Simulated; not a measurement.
Reactions of `N[Si](O)(F)CF`.

Isolated molecules relaxed with PBE0-D4/def2-TZVP; ΔE leaves out vibrations. CBS: MP2 limit from def2 TZ/QZ plus the TZ coupled-cluster correction, frozen cores. This one scheme is used for every species, atoms too. For atomizations the MP2-based limit and the directly extrapolated one differ by several kJ/mol either way, and by 10 to 25 for some Ge, Se and Sn compounds, so smaller differences from it don't rank the levels. DFT in def2-TZVPP. Open shells (•) are unrestricted, without spin–orbit coupling. Spin–orbit coupling would lower the free atoms: a little for C, F, O, Si. One conformer a species, not always the lowest.

```csv
reaction,r2SCAN-D4 (kcal/mol),B2PLYP (kcal/mol),CCSD(T)/CBS(def2) (kcal/mol)
`N[Si](O)(F)CF` → `N[C@@H](F)[Si@@H](O)F`,25.6,25.7,26.7
`N[Si](O)(F)CF` + `OCF` → `FCOCF` + `N[SiH](O)F`,6.1,5.4,6.5
`N[Si](O)(F)CF` + `BS` → `BS[Si](N)(O)F` + `CF`,-16.3,-15.3,-16.3
`N[Si](O)(F)CF` + H₂ → `C[Si](N)(O)F` + H–F,-30.9,-32.2,-34.0
`N[Si](O)(F)CF` → `[CH]F` + `N[SiH](O)F`,97.8,91.6,92.0
`N[Si](O)(F)CF` → `FCF` + `N[Si]O`,81.4,76.5,80.2
`N[Si](O)(F)CF` → `[CH2]F`• + `N[Si](O)F`•,85.4,88.7,94.1
`N[Si](O)(F)CF` + NH₃ → `N[Si](N)(F)CF` + H₂O,11.0,11.0,9.9
`N[Si](O)(F)CF` → C• + 2 F• + 5 H• + N• + O• + Si•,1031.7,1021.4,1036.3
`N[Si](O)(F)CF` + `NC=O` → `O=CNCF` + `N[SiH](O)F`,5.3,4.2,4.6
```

Largest T1 diagnostic: 0.018, for `[CH]F`.

Wall-clock times of runs on species here (2 to 12 atoms): PBE0-D4/def2-TZVPP single point (21 runs), 0.05 to 14 s each; PBE0-D4/def2-TZVP vibrational analysis (20 runs), 0.15 s to 5.9 min each. They ran on 2 to 4 threads of various AMD EPYC, Arm Neoverse and Intel Xeon processors (where recorded). Some hosts were shared, so the times are rough. The program was a development build.
